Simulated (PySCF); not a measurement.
Spectrum to structure. Computed with TDDFT PBE0/def2-SVPD, vertical, gas phase, core orbitals frozen in the response in PySCF 2.14.0, density-fitted response routines. Geometries: GFN2-xTB, one conformer each.

```
state  λ (nm)       f
   S1   159.1  0.0005
   S2   152.2  0.0062
   S3   151.2  0.0050
   S4   142.9  0.0058
   S5   142.0   0.021
   S6   141.7  0.0023
   S7   139.7  0.0074
   S8   138.6   0.014
```

Question: Which structure fits? All have the formula C6H8FN.
A. `N#C[C@@H]1CC[C@@H](F)C1`
B. `C/C=C(\C)[C@H](F)C#N`
C. `C=NC(=C)C/C=C\F`

Answer: A. Its S1, at 7.79 eV, is the highest among the candidates; the nearest of the others has S1 at 6.02 eV. S1 is HOMO→LUMO (26%), HOMO-1→LUMO (23%). Löwdin shares by element: HOMO carbon 42% or more, nitrogen 34% (atoms not listed hold the other 24%); LUMO carbon 26% or more, hydrogen 16% or more, nitrogen 12% (atoms not listed hold the other 46%). At the same level the other candidates give, for their lowest levels:
- `C=NC(=C)C/C=C\F`: 287 nm (f 0.036); 235 nm (f 0.020); 215 nm (f 0.062); 197 nm (f 0.051); 192 nm (f 0.036); T1 3.27 eV; HOMO -6.82, LUMO -1.14 eV
- `C/C=C(\C)[C@H](F)C#N`: 206 nm (f 0.019); 185 nm (f 0.138); 174 nm (f 0.147); 173 nm (f 0.022); 163 nm (f 0.073); T1 4.32 eV; HOMO -7.62, LUMO -0.50 eV
Triplets come from the Tamm–Dancoff approximation.

Cost: 3 timed runs behind this (TDDFT PBE0/def2-SVPD; inputs of 16 atoms) took 42 to 54 s of wall time each, on one thread of Arm Neoverse V1 (where recorded). Some hosts were shared with other jobs.
